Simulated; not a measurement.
```yaml
crystal:
  periodic: [false, false, false]
  atoms:
    - {symbol: C, position_ang: [-2.567949, 2.166291, 1.199646]}
    - {symbol: C, position_ang: [-1.291702, 1.329130, 1.220802]}
    - {symbol: C, position_ang: [-1.141256, 0.391408, 0.017014]}
    - {symbol: C, position_ang: [0.150130, -0.420304, 0.013771]}
    - {symbol: C, position_ang: [1.434471, 0.369111, -0.125302]}
    - {symbol: C, position_ang: [1.528185, 1.316725, -1.308930]}
    - {symbol: O, position_ang: [2.498678, -0.646564, -0.240081]}
    - {symbol: C, position_ang: [3.585684, -0.394215, 0.480957]}
    - {symbol: C, position_ang: [4.704625, -1.378223, 0.315347]}
    - {symbol: O, position_ang: [3.658368, 0.585766, 1.232109]}
    - {symbol: O, position_ang: [-2.295515, -0.507926, 0.066534]}
    - {symbol: C, position_ang: [-2.477749, -1.421651, -0.884365]}
    - {symbol: C, position_ang: [-3.783045, -2.154429, -0.797382]}
    - {symbol: O, position_ang: [-1.636732, -1.655586, -1.758891]}
    - {symbol: H, position_ang: [-2.591643, 2.848643, 2.072125]}
    - {symbol: H, position_ang: [-2.632690, 2.789681, 0.284702]}
    - {symbol: H, position_ang: [-3.472944, 1.530703, 1.248674]}
    - {symbol: H, position_ang: [-0.396636, 1.988743, 1.215728]}
    - {symbol: H, position_ang: [-1.225517, 0.722948, 2.149427]}
    - {symbol: H, position_ang: [-1.236199, 0.964995, -0.930590]}
    - {symbol: H, position_ang: [0.197036, -1.081423, 0.904790]}
    - {symbol: H, position_ang: [0.080132, -1.104908, -0.881484]}
    - {symbol: H, position_ang: [1.660248, 0.932272, 0.821282]}
    - {symbol: H, position_ang: [2.528836, 1.787029, -1.355492]}
    - {symbol: H, position_ang: [1.343085, 0.778170, -2.260691]}
    - {symbol: H, position_ang: [0.787294, 2.134896, -1.215726]}
    - {symbol: H, position_ang: [5.025552, -1.379521, -0.746205]}
    - {symbol: H, position_ang: [4.328138, -2.392204, 0.560614]}
    - {symbol: H, position_ang: [5.552180, -1.114049, 0.970774]}
    - {symbol: H, position_ang: [-4.610874, -1.417691, -0.778754]}
    - {symbol: H, position_ang: [-3.804988, -2.719496, 0.157379]}
    - {symbol: H, position_ang: [-3.897192, -2.848335, -1.647761]}
basis:
  gaussian: {orbitals: def2-TZVP, initial_orbitals: start.molden}
total_charge: 1
magnetization: {spin_polarized: true, initial_magnetization: 1}
hamiltonian: {xc: pbe0, dispersion: d4}
scf: {omitted_lower_state_checks: [starts]}
output: {orbitals: {seedname: orbitals}}
```

The file start.molden holds the orbitals of an earlier run on this structure, at another level or in another basis.

```sh
$ dft run in.yaml --threads 4 --pin off --events-out ev --progress --plain --max-ram 6963MiB
```

(1) Does this run fit into the memory that it is given?

## Answers

(1) No. It has 542 basis functions, and the program plans for 9 GiB where 7 GiB are given.

Time and hardware: the PBE0-D4/def2-TZVP single point behind this (32 atoms in its input) lasted 14 s of wall time on 4 threads of Arm Neoverse V2. The host was shared with other jobs. The program was a development build.
